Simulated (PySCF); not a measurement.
First hyperpolarisability of `C[Se]C1=CC=CC1=C1C=C1`, C9H8Se

Computed with quadratic response CAM-B3LYP/aug-cc-pVDZ first hyperpolarisability, Taylor convention, gas phase in PySCF 2.14.0. Geometry: PBE0-D3(BJ)/def2-SVP.

Input:
```
{"job": {"kind": "beta", "xc": "CAM-B3LYP", "basis": "aug-cc-pVDZ"}, "charge": 0, "multiplicity": 1}
C      2.884350    -0.393581    -0.040580
Se     1.124394    -1.194342    -0.000751
C      0.113726     0.373239    -0.287246
C      0.526636     1.669717    -0.450139
C     -0.644797     2.504585    -0.639627
C     -1.769169     1.732073    -0.594089
C     -1.344944     0.359583    -0.371387
C     -2.128572    -0.737644    -0.260872
C     -2.294300    -2.139519    -0.074466
C     -3.384814    -1.401816    -0.245304
H      2.985892     0.343002     0.767868
H      3.608476    -1.205268     0.108816
H      3.062264     0.084106    -1.013515
H      1.554537     2.030614    -0.441541
H     -0.614034     3.584108    -0.793878
H     -2.803535     2.056684    -0.701568
H     -1.845229    -3.116175     0.092464
H     -4.469265    -1.351242    -0.318134
```
Coordinates are in Å.

Command: `OMP_NUM_THREADS=1 python excited_run.py task.json out`

Task: Show the output.

Result: DR is the depolarisation ratio; parallel is 3/5 of the vector part along the dipole.
```
coarse grid: 73728 points
cycle   1  E = -2749.0293411384  dE =  1.326e+00  |g| = 4.292e-01  |ddm| = 3.030e+01
cycle   2  E = -2749.0189858351  dE =  1.036e-02  |g| = 5.312e-01  |ddm| = 5.111e+00
cycle   3  E = -2749.0969032643  dE = -7.792e-02  |g| = 7.099e-02  |ddm| = 2.600e+00
cycle   4  E = -2749.0981158869  dE = -1.213e-03  |g| = 4.291e-02  |ddm| = 5.700e-01
cycle   5  E = -2749.0985932578  dE = -4.774e-04  |g| = 1.020e-02  |ddm| = 3.116e-01
cycle   6  E = -2749.0986262165  dE = -3.296e-05  |g| = 4.457e-03  |ddm| = 7.494e-02
cycle   7  E = -2749.0986335816  dE = -7.365e-06  |g| = 1.517e-03  |ddm| = 2.800e-02
final grid: 156928 points
cycle   8  E = -2749.0985904219  dE = -5.943e-07  |g| = 1.601e-03  |ddm| = 4.104e-02
cycle   9  E = -2749.0985899948  dE =  4.271e-07  |g| = 2.231e-03  |ddm| = 1.831e-02
cycle  10  E = -2749.0985912197  dE = -1.225e-06  |g| = 1.671e-04  |ddm| = 1.062e-02
cycle  11  E = -2749.0985912347  dE = -1.504e-08  |g| = 1.058e-04  |ddm| = 1.446e-03
cycle  12  E = -2749.0985912427  dE = -8.008e-09  |g| = 3.659e-05  |ddm| = 1.308e-03
cycle  13  E = -2749.0985912432  dE = -4.229e-10  |g| = 6.419e-06  |ddm| = 2.247e-04
converged SCF energy = -2749.0985912432

Lowest singlets (eV, f): 3.5055 0.0679  3.7256 0.0022  4.2533 0.0017

First hyperpolarisability (au)
process     nm      |vector|   parallel      HRS      DR
static         -      305.42    -124.49     122.73   5.568
shg       1907.0      364.42    -142.09     146.01   5.958
eope      1907.0      323.07    -129.82          -       -
shg       1064.0      606.48    -209.91     244.06   6.127
eope      1064.0      369.31    -143.53          -       -
```

The calculation is non-relativistic, which matters for the atoms heavier than Zn.

It took 2.5 min wall time on 1 thread of an Arm Neoverse V1, shared host, peak memory 1.5 GiB.
